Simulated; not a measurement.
`C[SiH2][AlH][OH]` + dimethylamine → `C[SiH2]N(C)C` + `[OH][AlH2]` at 600 K and 1 bar (cleavage of the Si–Al bond).

Program: an electronic-structure code. Geometries: PBE0-D4/def2-TZVP. ΔE: electronic, gas phase. CCSD(T)/CBS is the MP2 limit (def2-TZVPP, def2-QZVPP) plus CCSD(T) − MP2 in def2-TZVPP, frozen cores. This one scheme is used for every species. Each species was taken in one conformer, which may not be the lowest.

```tsv
species	CCSD(T)/CBS energy (Eh)	H − E (kJ/mol)	S (J/(mol·K))
`C[SiH2][AlH][OH]`	-648.58826	262.6	466.5
`CNC`	-135.00321	284.6	333.5
`C[SiH2]N(C)C`	-464.57799	433.4	482.5
`[OH][AlH2]`	-319.03157	103.2	300.4
```

H − E and S are ideal-gas, rigid-rotor, harmonic terms from PBE0-D4/def2-TZVP, for one conformer and one mirror image of each species. 1 Eh = 2625.50 kJ/mol, R = 8.31446 J/(mol·K).

By hand: ΔE, ΔH, ΔS and ΔG.

ΔE = (-464.57799) + (-319.03157) − (-648.58826) − (-135.00321) = -0.01809 Eh = -47.5 kJ/mol. Δ(H − E) = 433.4 + 103.2 − 262.6 − 284.6 = -10.6, so ΔH = -58.1 kJ/mol. ΔS = 482.5 + 300.4 − 466.5 − 333.5 = -17.1 J/(mol·K). ΔG = -58.1 − 600 × (-17.1)/1000 = -47.8 kJ/mol.

By hand: the equilibrium constant, and the temperature at which ΔG would vanish if ΔH and ΔS stayed fixed.

log₁₀ K = −ΔG/(RT ln 10) = 4.2. ΔG = 0 at ΔH/ΔS = 3398 K, far beyond where these terms or the molecules hold.

ΔH outweighs TΔS. A doubt of 5 kJ/mol in ΔE shifts log₁₀ K by 0.4 here. Other conformers and mirror images would add mixing entropy, several J/(mol·K) or more a flexible species. Modes under 60 cm⁻¹, often nearly free rotors, make the harmonic entropy too high. These are equilibria of isolated gas molecules and say nothing of rates. Largest T1 diagnostic: 0.012 (customary marks: 0.02 for closed shells, 0.045 for open ones).

Wall-clock times of runs on species here (5 to 16 atoms): PBE0-D4/def2-TZVPP single point (4 runs), 0.7 to 3.2 s each on 2 threads, plus one NVIDIA H100 GPU for one of the runs; PBE0-D4/def2-TZVP vibrational analysis (4 runs), 22 s to 2.4 min each on 2 threads, plus one NVIDIA H100 GPU for one of the runs. They ran on AMD EPYC 7R13 or Intel Xeon Platinum 8488C (where recorded). Some hosts and some GPUs were shared with other jobs. The program was a development build.
